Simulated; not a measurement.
The gradient vanishes at this geometry of GaH4 (point group D4h).

```xyz
5

Ga     0.0000     0.0000     0.0000
H      1.6208     0.0000     0.0000
H      0.0000     1.6208     0.0000
H     -1.6208     0.0000     0.0000
H      0.0000    -1.6208     0.0000
```
Charge 0, spin multiplicity 2.

Problem. Minimum or saddle, according to r2SCAN0/def2-TZVP, unrestricted?

Solution. Saddle of order 3, 747i, 131i, 131i cm⁻¹. Vibrational wavenumbers (cm⁻¹): 747i, 131i, 131i, 674, 947, 1283 (the lowest ones). The lowest imaginary mode moves mainly H2, H3, H4, H5. Stepping along it and relaxing lowers the energy by 9.68 kcal/mol: the bonds are kept, in a shape that is four-coordinate with largest angles of 141° and 141° (that point against this one: sorted bond angles differing by up to 39°), and the point group is then D2d (saddle of order 2, 469i, 469i cm⁻¹). Further pushes lead 23.6 kcal/mol lower still, to a minimum (lost two Ga–H; formed H–H (bonds: 2 Ga–H, 1 H–H); an H2 unit (H–H 0.75 Å) sits loosely side-on at the Ga of a bent GaH2; Cs). At the final point <S²> = 0.75.
